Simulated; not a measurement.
Pulling on the Cd1–H2 bond in CdH4Si (SMILES [SiH3][CdH]) (multiplicity 1 held, fragments rigid). Energies count from the point at 1.699 Å.
Geometry at that point (charge 0, multiplicity 1):
```json
[
 {"atom": "Cd", "x (Å)": "-0.5664", "y (Å)": "-0.3105", "z (Å)": "-0.0798"},
 {"atom": "H", "x (Å)": "-2.0453", "y (Å)": "-1.1213", "z (Å)": "-0.2881"},
 {"atom": "Si", "x (Å)": "1.6349", "y (Å)": "0.8963", "z (Å)": "0.2303"},
 {"atom": "H", "x (Å)": "2.2491", "y (Å)": "0.5938", "z (Å)": "1.5500"},
 {"atom": "H", "x (Å)": "1.4709", "y (Å)": "2.3720", "z (Å)": "0.1537"},
 {"atom": "H", "x (Å)": "2.6257", "y (Å)": "0.5132", "z (Å)": "-0.8099"}
]
```

R- and RO- levels are restricted; in cc, def2 and unpolarised 6-31G sets they are followed outwards from rest. Unrestricted levels (U-) break spin symmetry where that is lower. Levels need not reach the same state.

Cores are frozen in the correlated methods.

Codes used: the program with Gaussian orbitals.  In def2 rows elements past Kr take small-core potentials, without spin–orbit coupling.

### Question
One of these levels gives 102.50 kcal/mol for the energy at R = 5.438 Å. Which one is it?
(A) U-MP2/def2-SVP
(B) R-MP2/def2-SVP
(C) R-CCSD/def2-SVP

### Answer
B, R-MP2/def2-SVP. The others give 65.59 (U-MP2/def2-SVP), 77.54 (R-CCSD/def2-SVP). This far out R-CCSD, like R-MP2, ends too high: that is a failure of these methods on a closed-shell reference, not the true energy of breaking the bond.

Doubts at one or more of the structures used: a restricted determinant that unrestricted orbitals would lower (R-MP2/def2-SVP, R-CCSD/def2-SVP); a spin-contaminated determinant (U-MP2/def2-SVP); other coupled-cluster roots lie near (R-CCSD/def2-SVP); T1 above 0.05 (R-CCSD/def2-SVP).
